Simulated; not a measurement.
Consider the ligand exchange at a Zn–Br bond: `[CH3][Zn][Br]` + `[SiH3]S` → `[CH3][Zn][S][SiH3]` + HBr.

Isolated molecules relaxed with PBE0-D4/def2-TZVP; ΔE leaves out vibrations. CCSD(T)/CBS adds triple-zeta CCSD(T) − MP2 to the extrapolated MP2 energy (def2 sets, frozen cores). DFT in def2-TZVPP. B3LYP here is the variant with VWN-RPA as its local correlation; programs differ in this. HSE06 is defined as in plane-wave codes. For Br outer-core shells are correlated without core-valence functions, which leaves a few kJ/mol of doubt a bond. Scalar relativity is left out up to krypton. One conformer a species, not always the lowest.

`[CH3][Zn][Br]`:

```xyz
6

C     0.322    0.700   -0.306
Zn   -0.428   -0.929    0.406
Br   -1.301   -2.827    1.235
H    -0.305    1.084   -1.113
H     1.323    0.515   -0.699
H     0.389    1.459    0.476
```

`[SiH3]S`:

Cartesian coordinates in Å:
```
Si -0.433 0.265 0.144
S 0.993 -1.326 0.162
H 0.188 1.562 0.514
H -1.444 -0.119 1.157
H -1.078 0.406 -1.187
H 1.774 -0.787 -0.790
```

`[CH3][Zn][S][SiH3]`:

Cartesian coordinates in Å:
```
C -0.947 1.186 -1.990
Zn 0.171 0.924 -0.436
S 1.449 0.679 1.310
Si 0.816 -1.267 1.884
H -1.944 0.777 -1.814
H -0.517 0.686 -2.860
H -1.046 2.249 -2.215
H 1.102 -2.283 0.834
H -0.644 -1.321 2.171
H 1.559 -1.631 3.116
```

HBr:

Cartesian coordinates in Å:
```
Br -0.031 -0.632 0.323
H 0.031 0.632 -0.323
```

```json
{"level": "PBE-D4", "ΔE (kJ/mol)": "45.3", "difference from CCSD(T)/CBS": "-6.3"}
{"level": "BLYP-D4", "ΔE (kJ/mol)": "48.0", "difference from CCSD(T)/CBS": "-3.6"}
{"level": "r2SCAN-D4", "ΔE (kJ/mol)": "49.6", "difference from CCSD(T)/CBS": "-2.0"}
{"level": "PBE0-D4", "ΔE (kJ/mol)": "49.9", "difference from CCSD(T)/CBS": "-1.7"}
{"level": "B3LYP-D4", "ΔE (kJ/mol)": "52.0", "difference from CCSD(T)/CBS": "0.4"}
{"level": "HSE06-D4", "ΔE (kJ/mol)": "50.1", "difference from CCSD(T)/CBS": "-1.5"}
{"level": "ωB97X-V", "ΔE (kJ/mol)": "54.1", "difference from CCSD(T)/CBS": "2.5"}
{"level": "PBE-QIDH", "ΔE (kJ/mol)": "52.5", "difference from CCSD(T)/CBS": "0.9"}
{"level": "revPBE", "ΔE (kJ/mol)": "50.2", "difference from CCSD(T)/CBS": "-1.4"}
{"level": "BLYP", "ΔE (kJ/mol)": "54.6", "difference from CCSD(T)/CBS": "3.0"}
{"level": "HSE06", "ΔE (kJ/mol)": "53.1", "difference from CCSD(T)/CBS": "1.5"}
{"level": "BHLYP", "ΔE (kJ/mol)": "63.0", "difference from CCSD(T)/CBS": "11.4"}
{"level": "MP2/def2-SVP", "ΔE (kJ/mol)": "51.9", "difference from CCSD(T)/CBS": "0.3"}
{"level": "SCS-MP2/def2-TZVPP", "ΔE (kJ/mol)": "50.7", "difference from CCSD(T)/CBS": "-0.9"}
{"level": "CCSD(T)/def2-TZVPP", "ΔE (kJ/mol)": "49.6", "difference from CCSD(T)/CBS": "-2.0"}
{"level": "CCSD/CBS(def2)", "ΔE (kJ/mol)": "55.7", "difference from CCSD(T)/CBS": "4.1"}
{"level": "CCSD(T)/CBS", "ΔE (kJ/mol)": "51.6", "difference from CCSD(T)/CBS": "0"}
```

Largest T1 diagnostic among the species: 0.013.

In def2-TZVPP, CCSD(T) changes the Hartree–Fock value by −24.6 kJ/mol (the triples alone add −4.1 kJ/mol) and MP2 by −27.5 kJ/mol. From r2SCAN to r2SCAN0 (25 % exact exchange), in def2-TZVPP and without D4, ΔE moves by +3.8 kJ/mol.

Wall times of runs on species here (2 to 10 atoms): CCSD(T)/def2-SVP single point (2 runs), 0.45 s each on 2 threads; PBE-D4/def2-TZVPP single point (4 runs), 0.55 to 2 s each on 2 to 4 threads; PBE0-D4/def2-TZVPP single point (4 runs), 0.5 to 2.6 s each on 2 to 4 threads; r2SCAN-D4/def2-TZVPP single point (4 runs), 1.1 to 3.3 s each on 2 to 4 threads; wB97X-V/def2-TZVPP single point (4 runs), 1.1 to 6 s each on 2 to 4 threads; PBE0-D4/def2-TZVP vibrational analysis (4 runs), 3.5 s to 1.7 min each on 2 to 4 threads. They ran on various AMD EPYC, Arm Neoverse and Intel Xeon processors (where recorded). Some hosts were shared, so the times are rough. The program was a development build.
